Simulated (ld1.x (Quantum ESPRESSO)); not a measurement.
**Building the RRKJ potential for praseodymium (Pr) (PBE, fully relativistic).**

- Element: praseodymium
- Generator: ld1.x (Quantum ESPRESSO) 7.5
- Type: norm-conserving RRKJ (Kleinman–Bylander form)
- Functional: PBE
- Relativity: fully relativistic
- Frozen core: [Kr] 4d10
- Valence charge: 13
- Reference configuration: 4f3 5s2 5p6 5d0 6s1.75 6p0.25
- Partial waves: 5s (bound): rc 0.65 bohr; 5p (bound): rc 1.90 bohr; 5d (bound, empty): rc 4.00 bohr; 4f (bound): rc 1.05 bohr
- Local potential: all-electron potential smoothed inside 1.70 bohr (lloc = -1)
- Core correction: none
- rho0: 0.02

Open shells are filled in proportion to 2j + 1 (rel_dist='average').

Occupied shells without a wave of their own: 6p, 6s. They enter only through the test configuration that unscreens the potential.

All-electron outer shells of the reference configuration (PBE, scalar-relativistic, ld1.x):

| shell | level (eV) | outermost node (bohr) | outermost maximum (bohr) |
| --- | --- | --- | --- |
| 4p | -215.52 | 0.32 | 0.60 |
| 4d | -110.79 | 0.30 | 0.64 |
| 5s | -39.33 | 0.74 | 1.35 |
| 5p | -21.77 | 0.79 | 1.53 |
| 6s | -3.63 | 1.81 | 3.85 |
| 5d | -2.25 | 0.91 | 2.25 |
| 4f | -1.54 | – | 0.69 |
| 6p | -1.39 | 2.18 | 5.07 |

Q: Does the generator finish with these settings?

A: No. ld1.x (Quantum ESPRESSO) 7.5 stopped with "compute_phi: phi has nodes before r_c": the RRKJ expansion in Bessel functions gave a pseudo-wave with a node inside its radius. The 5s radius of 0.65 bohr lies inside the outermost node of the all-electron wave at 0.74 bohr. Before that it printed "This function has    1 nodes for 0 < r <    0.652".

Cost: the run behind this lasted 0.28 s of wall time on one thread (processor not recorded).
